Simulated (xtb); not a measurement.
xtb input:

```bash
xtb mol.xyz --gfn 2 --ohess tight --chrg 0 --uhf 1
```
mol.xyz:
```
8

C      1.77358832    -0.25297250     0.08582836
O      0.43330851     0.19797549    -0.33594187
B     -0.67055452    -0.18792015     0.37420460
O     -1.87999964     0.29226529    -0.07887913
H      1.70496430    -0.92049486     0.96098628
H      2.21404289    -0.89984329    -0.80069268
H      2.42420364     0.60672203     0.26043287
H     -2.58793960     0.02680648     0.47943098
```

### Question
Predict the final energy.

### Answer
-13.52015 Eh (GFN2-xTB).
